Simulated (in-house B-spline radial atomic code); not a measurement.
Ionising the uranium ion U⁶⁴⁺ with different functionals

Computed with a radial B-spline atomic code at the basis-set limit: scalar-relativistic (spin-free X2C) Hamiltonian, Fermi nucleus of rms radius 5.8571 fm, spin-polarised at highest spin, spherical fractional occupations for the functionals. The ionisation energy is the difference of two self-consistent energies, [Ar] 3d10 → [Ar] 3d9, without Breit or QED terms; ε is the level of the shell that loses the electron (its least bound occupied spin orbital). There is no spin-orbit coupling in this Hamiltonian.

Hybrids are left out here: with spherical fractional occupations of an open shell their exact exchange keeps a self-interaction that integer-occupation calculations don't have.

```tsv
method	rung	ΔSCF (eV)	-ε(3d) (eV)
BLYP	GGA	7468.8	7384.5
PBE	GGA	?	?
TPSS	meta-GGA	7468.4	7384.4
revTPSS	meta-GGA	?	?
```

(1) What does revTPSS give?

(2) What does PBE give?

(3) Among the functionals, which spreads more, the ΔSCF values or the orbital energies?

(4) How do they compare with the NIST value?

Answers

(1) ΔSCF 7468.4 eV, and -ε(3d) = 7384.4 eV.

(2) ΔSCF 7468.8 eV, and -ε(3d) = 7384.5 eV.

(3) The ΔSCF values: ΔSCF values span about 0.4 eV and the orbital energies 0.2 eV.

(4) NIST lists 7393 eV ± 24 (tabulated theory, ground level to ground level). Errors run from +75.4 to +75.8 eV. The correlated functionals all miss on the same side by more than they spread, so the cause is common to them (spin-orbit coupling, Breit-QED terms, multiplet and fine-structure energies, or a listed next ion that isn't the cheapest removal here) and closeness doesn't rank the functionals.

Run times: 4 timed runs behind this took 0.12 to 0.33 s of wall time each, on one thread (processor not recorded).
